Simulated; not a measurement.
`[BH2][Zn][OH]` + `[CH3][AlH][S][SiH3]` → `[BH2][Zn][S][SiH3]` + `[CH3][AlH][OH]`  (redistribution)

Calculated with an electronic-structure code (gas phase, PBE0-D4/def2-TZVP geometries, no zero-point term in ΔE). CBS: MP2 limit from def2 TZ/QZ plus the TZ coupled-cluster correction, frozen cores. Functionals use def2-TZVPP. B3LYP here is the variant with VWN-RPA as its local correlation; programs differ in this. Scalar relativity is left out up to krypton. Each species was taken in one conformer, which may not be the lowest.

```tsv
level	ΔE (kJ/mol)
r2SCAN-D4	-74.4
ωB97M-V	-77.1
B3LYP	-78.5
MP2/def2-TZVPP	-73.0
CCSD/def2-TZVPP	-76.4
CCSD(T)/def2-TZVPP	-74.1
HF/CBS(def2)	-89.5
CCSD/CBS(def2)	-77.8
```

(1) What does CCSD(T)/CBS give? (An estimate is asked.)

Largest T1 diagnostic among the species: 0.017.

## Answers

(1) Computed: -75.6 kJ/mol. The listed levels differ from it by 1.2, -1.5, -2.9, 2.6, -0.8, 1.5, -13.9, -2.2 kJ/mol.

From PBE to PBE0 (25 % exact exchange), in def2-TZVPP and without D4, ΔE moves by −6.6 kJ/mol. In def2-TZVPP, CCSD(T) changes the Hartree–Fock value by +16.7 kJ/mol (the triples alone add +2.2 kJ/mol) and MP2 changes it by +17.8 kJ/mol. The D4 term adds +4.2 kJ/mol with B3LYP and +2.4 kJ/mol with PBE0; it sums over pairs of atoms, weighted by their polarisabilities, and B3LYP, whose exchange is more repulsive, gets the larger term.

CCSD(T)/CBS has its own doubt, a few kJ/mol, so smaller differences from it don't rank the levels.

Wall-clock times of runs on species here (6 to 11 atoms): PBE0-D4/def2-TZVPP single point (4 runs), 2.6 to 4.4 s each; PBE0-D4/def2-TZVP vibrational analysis (3 runs), 62 s to 1.9 min each. They ran on 2 to 4 threads of various AMD EPYC, Arm Neoverse and Intel Xeon processors (where recorded). Some hosts were shared, so the times are rough. The program was a development build.
